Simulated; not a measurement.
Someone proposes this structure and relaxes it. GeC(CH3)2, start arrangement: linear.

```xyz
10

Ge     0.0000     0.0000    -0.8040
C      0.0000     0.0000     1.1560
C      0.0000     0.0000    -2.7640
H      1.0275     0.0000    -3.1278
H     -0.5137    -0.8898    -3.1278
H     -0.5137     0.8898    -3.1278
C      0.0000     0.0000     2.6760
H     -1.0275     0.0000     3.0398
H      0.5137    -0.8898     3.0398
H      0.5137     0.8898     3.0398
```
Charge 0, spin multiplicity 1.

Q: Where does a relaxation with B3LYP (VWN5)-D3(BJ)/def2-TZVP, restricted take it?

A: After 6 energy evaluations the energy has fallen by 155.8 kJ/mol and the network of the start is kept, and the end is three-dimensional, 9 bonds (1 C with 2 neighbours, 2 C with 4 neighbours, 1 Ge with 2 neighbours). The end point (C3v): saddle of order 2, 246i, 246i cm⁻¹ (smaller imaginary values count as noise). The lowest imaginary mode moves mainly C2, H5, H6, H9, H10. The symmetry of the start probably held the run here.
Displaced along the imaginary mode, the structure relaxes by a further 46.4 kJ/mol and now the bonds are those of the previous point: three-dimensional, 9 bonds (1 C with 2 neighbours, 2 C with 4 neighbours, 1 Ge with 2 neighbours) (now against before: C–Ge 1.74/2.00 against 1.65/1.93 Å; sorted bond angles differing by up to 61°). The end point (Cs): minimum.

Final geometry:
```xyz
10

Ge    -0.4337     0.8510    -0.6812
C     -0.0448     0.0737     0.8288
C     -0.0019    -0.0994    -2.3814
H      1.0694    -0.2856    -2.4187
H     -0.5460    -1.0412    -2.4063
H     -0.3006     0.5250    -3.2193
C      0.0314    -0.0484     2.2756
H     -0.9443    -0.0707     2.7734
H      0.5026    -1.0226     2.4758
H      0.6679     0.7044     2.7535
```

Another start of this set ends 150.5 kJ/mol lower at this level (C[C](C)=[Ge]; C2v). Bonds are judged by distance (1.2 times the sum of covalent radii, 1.32 for bridging hydrogen, 1.5 where pieces are held stiffly; atoms across a flat four-ring of two O, N, S or halogen bridges, and doubly bridged s-block atoms, are not joined).
